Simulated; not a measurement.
The gradient vanishes at this geometry of [HS2]− (point group Cs).

```xyz
3

S      1.5245    -0.3255     0.0501
S     -0.3274     0.6801    -0.0245
H     -1.1970    -0.3547    -0.0256
```
Charge -1, spin multiplicity 1.

Problem. A frequency calculation with frozen-core CCSD(T)/def2-TZVPD, restricted follows. What does it show?

Solution. Minimum. Harmonic wavenumbers (cm⁻¹): 470, 826, 2585. No other multiplicity that converged ends lower.
